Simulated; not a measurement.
The first iterations of a band of BH₄NSSi (8 atoms, charge 0, multiplicity 1).

Method: RKS BHLYP-D4/def2-SVP.

```yaml
movable_images: 7
climbing_image: yes
spring: 5.0 eV/Å²
optimiser: quadratic models (default)
start_path: through a guess of the saddle point
force_threshold: 0.05 eV/Å
iteration_limit: 60
end_points: relaxed
```

Initial state:

```xyz
8
Properties=species:S:1:pos:R:3
N -0.613 1.594 -0.276
B -0.198 0.280 -0.261
Si 0.626 -1.275 0.538
S -0.274 -1.093 -1.436
H -1.079 2.008 -1.065
H -0.476 2.218 0.498
H 2.080 -1.533 0.543
H -0.066 -2.199 1.460
```

Final state:

```xyz
8
Properties=species:S:1:pos:R:3
N -0.389 1.435 -0.209
B 0.014 0.115 -0.277
Si 1.020 -1.942 0.275
S -0.365 -1.221 -1.365
H -1.039 1.827 -0.868
H -0.062 2.081 0.486
H 0.877 -0.170 0.624
H -0.058 -2.125 1.333
```

| iteration | highest image above the first end (eV) | largest band force component (eV/Å) |
| --- | --- | --- |
| 1 | 3.067 | 11.468 |
| 2 | 2.309 | 4.639 |
| 3 | 1.773 | 1.675 |

Does the band converge within its limit, and where does its top end?

The forces met the threshold. It ended after 10 iterations with the highest image 1.455 eV above the first end. A vibrational analysis at the climbing image gives one clearly imaginary mode, 595i cm⁻¹: a first-order saddle point.

Time of the run: 3.4 min on 2 threads of Arm Neoverse N1, with other jobs on the host, peak memory 0.17 GiB.
